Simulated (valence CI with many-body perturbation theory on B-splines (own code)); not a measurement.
**Valence orbitals of Cf⁹¹⁺**

Computed by valence CI with perturbative core correlation (CI+MBPT): five valence electrons over a frozen Dirac-Fock core [He], a basis of 11 s, 11 p, 10 d, 8 f, 5 g, 2 h functions for each j, with the one-electron correlation potential Σ1, the two-electron term Σ2, the three-electron term Σ3, Breit, model QED; selected CI, second order for the rest, scaled by the run's own slope (own B-spline code, finite nucleus).

The last digits are not significant, and no measured levels were compared; by estimate large intervals hold to a few tenths of a per cent, small ones and those within an open d or f shell to about a per cent. Among the levels kept, up to 7700 cm⁻¹ of a level comes from second order outside the variational space, and about a tenth of that is noise between levels of different J, which matters for small intervals.

These are the spectroscopic orbitals of the CI (the correlating ones are not listed), shaped by the core and the other valence electrons. h is the expectation value of the core's Dirac-Fock operator, without the valence repulsion; Σ1 is computed up to l = 3 at one energy for each symmetry, that of its lowest orbital but kept below the first core excitation, so for empty shells it is not the orbital's own correlation shift; Breit and QED include the response of the core.

| Orbital | h (hartree) | Σ1 (cm⁻¹) | Breit (cm⁻¹) | QED (cm⁻¹) | ⟨r⟩ (bohr) |
| --- | --- | --- | --- | --- | --- |
| 2s1/2 | -1416.4 | -1972 | 345563 | 483042 | 0.04996 |
| 3s1/2 | -601.45 | -524 | 92300 | 136052 | 0.1207 |
| 4s1/2 | -327.45 | -207 | 35401 | 54627 | 0.2245 |
| 5s1/2 | -204.93 | -102 | 17372 | 27048 | 0.3608 |
| 6s1/2 | -140.05 | -57.5 | 9766 | 15279 | 0.5297 |
| 7s1/2 | -101.67 | -35.5 | 6024 | 9451 | 0.7310 |
| 2p1/2 | -1404.7 | -7104 | 710769 | 76439 | 0.03991 |
| 3p1/2 | -598.29 | -1712 | 179133 | 16318 | 0.1114 |
| 4p1/2 | -326.19 | -663 | 66876 | 6244 | 0.2156 |
| 5p1/2 | -204.31 | -324 | 32581 | 3040 | 0.3524 |
| 6p1/2 | -139.7 | -182 | 18254 | 1704 | 0.5219 |
| 7p1/2 | -101.45 | -112 | 11239 | 1050 | 0.7238 |
| 2p3/2 | -1191.8 | -2480 | 162427 | 85815 | 0.05030 |
| 3p3/2 | -534.83 | -620 | 47824 | 22830 | 0.1265 |
| 4p3/2 | -299.83 | -246 | 27911 | 9235 | 0.2359 |
| 5p3/2 | -191.01 | -122 | 14087 | 4623 | 0.3780 |
| 6p3/2 | -132.1 | -69.3 | 8069 | 2637 | 0.5527 |
| 7p3/2 | -96.713 | -43.1 | 5046 | 1645 | 0.7596 |
| 3d3/2 | -533.82 | -260 | 5522 | 854 | 0.1061 |
| 4d3/2 | -299.4 | -117 | 3084 | 829 | 0.2159 |
| 5d3/2 | -190.79 | -61.5 | 1409 | 518 | 0.3584 |
| 6d3/2 | -131.97 | -35.9 | 853 | 326 | 0.5336 |
| 7d3/2 | -96.635 | -22.7 | 551 | 214 | 0.7411 |
| 3d5/2 | -518.6 | -187 | 1636 | 6670 | 0.1107 |
| 4d5/2 | -292.91 | -82.9 | 925 | 3211 | 0.2216 |
| 5d5/2 | -187.46 | -43.3 | 435 | 1724 | 0.3654 |
| 6d5/2 | -130.05 | -25.3 | 265 | 1020 | 0.5418 |
| 7d5/2 | -95.426 | -16.0 | 172 | 650 | 0.7506 |
| 4f5/2 | -292.78 | -17.7 | 29.8 | -699 | 0.1900 |
| 5f5/2 | -187.4 | -10.3 | 24.9 | -327 | 0.3339 |
| 6f5/2 | -130.01 | -6.3 | 13.7 | -179 | 0.5106 |
| 7f5/2 | -95.405 | -4.1 | 9.7 | -108 | 0.7197 |
| 4f7/2 | -289.75 | -15.6 | 9.2 | 701 | 0.1930 |
| 5f7/2 | -185.84 | -8.9 | 7.7 | 390 | 0.3374 |
| 6f7/2 | -129.11 | -5.4 | 4.0 | 236 | 0.5146 |
| 7f7/2 | -94.833 | -3.5 | 2.8 | 152 | 0.7242 |
| 5g7/2 | -185.82 |  | 0.1 | -237 | 0.2942 |
| 6g7/2 | -129.1 |  | 0.1 | -137 | 0.4714 |
| 7g7/2 | -94.826 |  | 0.1 | -86.1 | 0.6812 |
| 5g9/2 | -184.91 |  | 0.0 | 190 | 0.2964 |
| 6g9/2 | -128.56 |  | 0.0 | 111 | 0.4739 |
| 7g9/2 | -94.491 |  | 0.0 | 70.7 | 0.6841 |
| 6h9/2 | -128.56 |  |  |  | 0.4196 |
| 6h11/2 | -128.21 |  |  |  | 0.4215 |

Among the shells of the start configuration 2s2 2p3, Σ1 is largest in size for 2p1/2, where it is 0.0023 % of h.

Lowest root of each symmetry, sizes in configuration state functions:

| J | Parity | Roots | Reference | Variational | Second order | Change by selected CI (cm⁻¹) | Change by second order (cm⁻¹) |
| --- | --- | --- | --- | --- | --- | --- | --- |
| 1/2 | even | 36 | 102 | 31997 | 444885 | -62198 | -1747 |
| 3/2 | even | 36 | 157 | 31996 | 772234 | -60976 | -3224 |
| 5/2 | even | 36 | 157 | 31995 | 1039076 | -51790 | -3745 |
| 7/2 | even | 22 | 110 | 31994 | 1161315 | -39759 | -5602 |
| 9/2 | even | 10 | 67 | 31996 | 839683 | -39745 | -2861 |
| 11/2 | even | 2 | 27 | 32000 | 346561 | -37289 | -215 |
| 1/2 | odd | 36 | 101 | 31996 | 442888 | -51244 | -1825 |
| 3/2 | odd | 36 | 159 | 31995 | 842955 | -60595 | -1911 |
| 5/2 | odd | 36 | 151 | 32000 | 1201837 | -45564 | -4117 |
| 7/2 | odd | 28 | 113 | 31995 | 1233109 | -37632 | -6508 |
| 9/2 | odd | 11 | 65 | 31997 | 841417 | -36350 | -2489 |
| 11/2 | odd | 4 | 33 | 31998 | 428842 | -56009 | -412 |

The run behind this took 2.4 min of wall time on one thread of Arm Neoverse V1. The host was shared, so the time is rough.
